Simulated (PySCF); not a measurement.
# Shifts of the heteroatoms

Molfile (atoms numbered from 1):
```
C6H11NOSi2
     RDKit          3D

 21 21  0  0  0  0  0  0  0  0999 V2000
   -1.6172    2.9219   -1.2331 N   0  0  0  0  0  0  0  0  0  0  0  0
   -1.5889    2.3190   -0.2612 C   0  0  0  0  0  0  0  0  0  0  0  0
   -1.5315    1.5023    0.9222 C   0  0  0  0  0  0  0  0  0  0  0  0
   -1.2113    0.0867    0.5158 C   0  0  0  0  0  0  0  0  0  0  0  0
   -0.0539   -0.3255   -0.0353 C   0  0  0  0  0  0  0  0  0  0  0  0
    1.1258    0.5278   -0.3559 C   0  0  0  0  0  0  0  0  0  0  0  0
    2.4404   -0.2426   -0.2274 C   0  0  0  0  0  0  0  0  0  0  0  0
    3.5719    0.5560   -0.4704 O   0  0  0  0  0  0  0  0  0  0  0  0
   -0.3214   -2.1899   -0.3490 Si  0  0  0  0  0  4  0  0  0  0  0  0
   -2.3233   -1.4563    0.5980 Si  0  0  0  0  0  4  0  0  0  0  0  0
   -2.4949    1.5472    1.4356 H   0  0  0  0  0  0  0  0  0  0  0  0
   -0.7582    1.9056    1.5862 H   0  0  0  0  0  0  0  0  0  0  0  0
    1.0237    0.8933   -1.3857 H   0  0  0  0  0  0  0  0  0  0  0  0
    1.1665    1.4093    0.2923 H   0  0  0  0  0  0  0  0  0  0  0  0
    2.4209   -1.1095   -0.9061 H   0  0  0  0  0  0  0  0  0  0  0  0
    2.5582   -0.6109    0.7947 H   0  0  0  0  0  0  0  0  0  0  0  0
    3.4895    0.9535   -1.3447 H   0  0  0  0  0  0  0  0  0  0  0  0
    0.6166   -3.0538    0.3768 H   0  0  0  0  0  0  0  0  0  0  0  0
   -0.2278   -2.5543   -1.7673 H   0  0  0  0  0  0  0  0  0  0  0  0
   -3.5675   -1.2970   -0.1630 H   0  0  0  0  0  0  0  0  0  0  0  0
   -2.7264   -1.7659    1.9769 H   0  0  0  0  0  0  0  0  0  0  0  0
  1  2  3  0
  2  3  1  0
  3  4  1  0
  4  5  2  0
  5  6  1  0
  6  7  1  0
  7  8  1  0
  5  9  1  0
  9 10  1  0
 10  4  1  0
  3 11  1  0
  3 12  1  0
  6 13  1  0
  6 14  1  0
  7 15  1  0
  7 16  1  0
  8 17  1  0
  9 18  1  0
  9 19  1  0
 10 20  1  0
 10 21  1  0
M  END
```

[PySCF 2.14.0 with density-fitted response routines: shieldings: GIAO PBE0/pcSseg-1; GFN2-xTB structure; rapidly exchanging positions averaged; single conformer; relativity neglected; in vacuum]

(1) What are the ²⁹Si shifts?

(2) What are the ¹⁵N shifts?

(3) Predict the ¹⁷O NMR data.

Answers

(1) 
```csv
atoms,environment,σ (ppm),δ (ppm)
Si10,"silicon bonded to C, Si, 2 H, in a 4-membered ring",410.2,-57.2
Si9,"silicon bonded to C, Si, 2 H, in a 4-membered ring",417.0,-62.8
```

Shieldings were converted by a linear fit to measured shifts: ²⁹Si (scatter 8.9 ppm rms, 25.8 ppm with the 6 outliers that the fit left out vs TMS, solution or neat liquid). Occasional misses reach two or three times the rms, and more in compound classes unlike the fitted ones.

On a 500 MHz spectrometer ²⁹Si resonates near 99.3 MHz, so 1 ppm is 99.3 Hz.

(2) 
```tsv
atoms	environment	σ (ppm)	δ (ppm)
N1	nitrile nitrogen	-32.0	-118.6
```

Shieldings were converted by a linear fit to measured shifts: ¹⁵N (scatter 6.3 ppm rms vs CH3NO2, solution or neat liquid). A few per cent of atoms miss by over 2 rms, more outside the fitted compound classes.

On a 400 MHz spectrometer ¹⁵N resonates near 40.5 MHz, so 1 ppm is 40.5 Hz.

(3) 
| atoms | environment | σ (ppm) | δ (ppm) |
| --- | --- | --- | --- |
| O8 | alcohol oxygen | 293.2 | -0.4 |

Shieldings were converted by a linear fit to measured shifts: ¹⁷O (scatter 10.7 ppm rms, 12.2 ppm with the 3 outliers that the fit left out vs liquid water, solution or neat liquid). A few per cent of atoms miss by over 2 rms, more outside the fitted compound classes.

On a 500 MHz spectrometer ¹⁷O resonates near 67.8 MHz, so 1 ppm is 67.8 Hz.

The PBE0/pcSseg-1 NMR shielding run behind this (21 atoms in its input) took 1.7 min of wall time on one thread of Arm Neoverse N1, with a peak memory of 1.1 GiB. The host was shared, so the time is rough.
